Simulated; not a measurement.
Coupled-cluster diagnostics for cis-RuBr2(CO)4 (RuC4Br2O4).

Geometry of the singlet (PBE-D4/def2-SVP):

Cartesian coordinates in Å:
```
Ru 0.127 -0.011 -0.008
Br 1.701 -1.751 -1.066
C -0.964 1.322 0.800
O -1.618 2.135 1.293
Br 2.112 1.408 0.808
C -1.281 -1.120 -0.649
O -2.129 -1.798 -1.040
C 0.422 -1.031 1.644
O 0.663 -1.626 2.594
C 0.376 0.959 -1.698
O 0.590 1.512 -2.679
```

In the def2 sets Ru takes a core potential; there is no spin–orbit coupling. Correlated methods freeze 26 core orbitals; core or outer-core shells of Ru, Br are correlated, in sets that lack core-valence functions. The name describes the singlet; other states may take another shape.

Geometry of the charge 0 triplet (PBE-D4/def2-SVP):

Cartesian coordinates in Å:
```
Ru -0.0335 0.2993 -0.0498
Br 0.0437 0.9105 -2.7096
C -0.0534 -0.4578 1.9143
O 0.0417 -1.4909 2.4460
Br -0.3711 2.6276 0.9220
C 0.2216 -1.4821 -0.7361
O 0.3739 -2.5631 -1.1073
C 1.8883 0.6935 -0.0249
O 2.9974 0.9908 -0.0306
C -1.9842 0.2238 -0.2452
O -3.1244 0.2484 -0.3789
```

Q: Estimate the CCSD(T) correlation energy, the shares of MP2 and (T), T1 and the reference's ⟨S²⟩ for: charge 0, singlet, own geometry in def2-SVP; charge 0, triplet, own geometry in def2-SVP; and the rough time on 2 threads of AMD EPYC 7R13 on a shared host and a share (18 GiB) of an NVIDIA H100 80GB HBM3.

A: 
```tsv
state	basis	correlation (eV)	MP2 share (%)	(T) share (%)	T1	⟨S²⟩ (pure)	wall time
charge 0, singlet, own geometry	def2-SVP	-59.777	98.5	4.2	0.023	0.00 (0.00)	14 s
charge 0, triplet, own geometry	def2-SVP	-59.286	97.3	4.2	0.035	2.09 (2.00)	36 s
```
Customary marks for T1 are 0.02 (closed shells), 0.045 (open shells) and about 0.05 (3d metals). T1 exceeds 0.02 in 2 of 2 rows and 0.045 in 0; the higher it lies, the less the single-reference result can be trusted.
